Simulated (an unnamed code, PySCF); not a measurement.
In(H)2(Me)(NH3) (CH₈InN), SMILES N.[CH3][InH2] (of its parts, which are bonded in the computed structure), neutral, multiplicity 1. Atoms are numbered in the order given.

```xyz
11

In    -0.3003    -0.2144     0.2878
H      0.4072    -1.4517     1.3012
H     -1.8808    -0.5002    -0.4043
C      0.4188     1.8370     0.4665
H     -0.0345     2.3212     1.3455
H      0.1496     2.4361    -0.4172
H      1.5116     1.8705     0.5967
N      0.9431    -0.7804    -1.6969
H      0.7008    -0.1680    -2.4749
H      0.7546    -1.7382    -1.9904
H      1.9474    -0.6990    -1.5429
```

The structure is a stationary point at PBE0-D3(BJ)/def2-SVP. The structure was generated by enumeration; whether it is a known compound was not checked. The def2 effective core potentials stand for the cores of In; spin–orbit coupling is left out.

Two levels are set side by side: PBE-D3(BJ)/def2-SVP (unnamed code) and PBE0-D3(BJ)/def2-SVP (unnamed code). Each level has its own optimised geometry; the coordinates shown are those of the second. Frequencies come from the Hessian of PySCF at each geometry. Differences are taken from unrounded values.

```
quantity                            PBE0-D3(BJ)
----------------------------------  -----------
mean bond length (Å)                      1.445
bond In1–C4 (Å)                           2.181
bond In1–N8 (Å)                           2.409
bond In1–H2 (Å)                           1.749
bond In1–H3 (Å)                           1.749
bond C4–H5 (Å)                            1.101
bond C4–H6 (Å)                            1.101
bond C4–H7 (Å)                            1.101
bond N8–H9 (Å)                            1.019
bond N8–H10 (Å)                           1.019
bond N8–H11 (Å)                           1.019
highest harmonic wavenumber (cm⁻¹)         3646
mean harmonic wavenumber (cm⁻¹)            1383
zero-point energy (kcal/mol)              53.38
```

### Question
What does PBE-D3(BJ) give, and how far is it from PBE0-D3(BJ)? (The exact figures need the calculation; the answer reports its results.)

### Answer

| quantity | PBE-D3(BJ) | PBE-D3(BJ) minus PBE0-D3(BJ) |
|---|---|---|
| mean bond length (Å) | 1.457 | 0.012 |
| bond In1–C4 (Å) | 2.198 | 0.017 |
| bond In1–N8 (Å) | 2.434 | 0.025 |
| bond In1–H2 (Å) | 1.761 | 0.012 |
| bond In1–H3 (Å) | 1.761 | 0.012 |
| bond C4–H5 (Å) | 1.109 | 0.008 |
| bond C4–H6 (Å) | 1.109 | 0.008 |
| bond C4–H7 (Å) | 1.109 | 0.008 |
| bond N8–H9 (Å) | 1.028 | 0.009 |
| bond N8–H10 (Å) | 1.028 | 0.009 |
| bond N8–H11 (Å) | 1.028 | 0.009 |
| highest harmonic wavenumber (cm⁻¹) | 3525 | -121 |
| mean harmonic wavenumber (cm⁻¹) | 1336 | -47 |
| zero-point energy (kcal/mol) | 51.58 | -1.80 |

Exact exchange shortens and stiffens bonds; PBE has none. Differences between two approximate levels are no errors against the true value.
